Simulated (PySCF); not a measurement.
# How methods differ on the ionisation energy of Po⁶¹⁺

Po⁶¹⁺ [Ar] 3d5 [3d3/2^4 3d5/2^1, M_J = 5/2] → Po⁶²⁺ [Ar] 3d4 [3d3/2^4, M_J = 0], as a difference of total energies. Calculation: PySCF 2.14, in an uncontracted even-tempered set (15 s from 19 bohr⁻², ratio 2.8; 13 p from 25 bohr⁻², ratio 2.8; 8 d from 25 bohr⁻², ratio 2.8; 3 f from 83 bohr⁻², ratio 3); the two-component X2C-1e Hamiltonian. Correlated levels: [Ne] frozen; the 72 highest virtual spinors dropped. "Screened" scales the spin-orbit matrix elements by Boettger's factors to mimic the two-electron term; Breit and QED terms are absent.

| method | ionisation energy (eV) |
| --- | --- |
| GHF (spin-free) | 6642.3 |
| GMP2 (spin-free) | 6642.2 |
| GHF (screened spin-orbit) | 6560.0 |
| GMP2 (screened spin-orbit) | 6559.8 |

Breit and QED terms and the two-electron picture change are absent.

The spin-free rows relax to the high-spin LS determinant and lack the spin-orbit shift.

The labels give the starting determinants; with spin-orbit coupling the two ends relaxed to ⟨J²⟩ = 8.75, ⟨L²⟩ = 6.94, ⟨S²⟩ = 2.67 and ⟨J²⟩ = 0.00, ⟨L²⟩ = 2.50, ⟨S²⟩ = 2.50.

For comparison: 6557 ± 12 eV (theoretical estimate listed by NIST; NIST Atomic Spectra Database, ionization energies).
